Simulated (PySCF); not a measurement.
**³¹P chemical shifts**

Computed data (PySCF): σ from GIAO-PBE0/pcSseg-1, geometry: GFN2-xTB. One averaged value for each set of equivalent atoms, no solvent, single conformer, non-relativistic.

Shieldings were converted by a linear fit to measured shifts: ³¹P: δ = 270.09 − 0.828σ (rms 18.1 ppm, 64 shifts vs H3PO4, solution or neat liquid). A few per cent of atoms miss by over 2 rms, more outside the fitted compound classes.

Q: Give the ³¹P shifts of `C#CC[P@@](=O)(O)CCC`, `C/C=C\[P@H](=O)CC(C)=O`, `C=C[P@](=O)(CC)C(C)=O`, `O=[P@@H](CO)C1=CCCC1`, `CC(=O)CP1(=O)CCC1`, `C=C(C)[P@](=O)(O)/C=C\C`.

A: 
| compound | environment | δ (ppm) |
| --- | --- | --- |
| C#CC[P@@](=O)(O)CCC | phosphorus bonded to 2 C, 2 O | 39.9 |
| C/C=C\[P@H](=O)CC(C)=O | phosphorus bonded to 2 C, O, H | -2.3 |
| C=C[P@](=O)(CC)C(C)=O | phosphorus bonded to 3 C, O | 10.7 |
| O=[P@@H](CO)C1=CCCC1 | phosphorus bonded to 2 C, O, H | -2.4 |
| CC(=O)CP1(=O)CCC1 | phosphorus bonded to 3 C, O, in a 4-membered ring | 26.9 |
| C=C(C)[P@](=O)(O)/C=C\C | phosphorus bonded to 2 C, 2 O | 25.2 |

Q: Match the shifts 117.6, 27.8, 8.2, -10.0, -39.5 ppm to `CP1(=O)CCC(=O)CC1`, `C=CC[P@](=O)(O)c1ccsc1`, `CC(=O)P1CCOCC1`, `CC(=O)C[P@@]1(=O)C[C@H]1C`, `COC=C=PCCOC`.

A: 117.6: COC=C=PCCOC (phosphorus bonded to 2 C); 27.8: C=CC[P@](=O)(O)c1ccsc1 (phosphorus bonded to 2 C, 2 O); 8.2: CP1(=O)CCC(=O)CC1 (phosphorus bonded to 3 C, O, in a 6-membered ring); -10.0: CC(=O)P1CCOCC1 (phosphorus bonded to 3 C, in a 6-membered ring); -39.5: CC(=O)C[P@@]1(=O)C[C@H]1C (phosphorus bonded to 3 C, O, in a 3-membered ring).

Run times: 11 timed runs behind this (PBE0/pcSseg-1 NMR shielding; inputs of 20 atoms) took 39 s to 2 min of wall time each (median 54 s), on one thread of Arm Neoverse V1 or Arm Neoverse V2 (where recorded). Some hosts were shared with other jobs, which can slow a run.
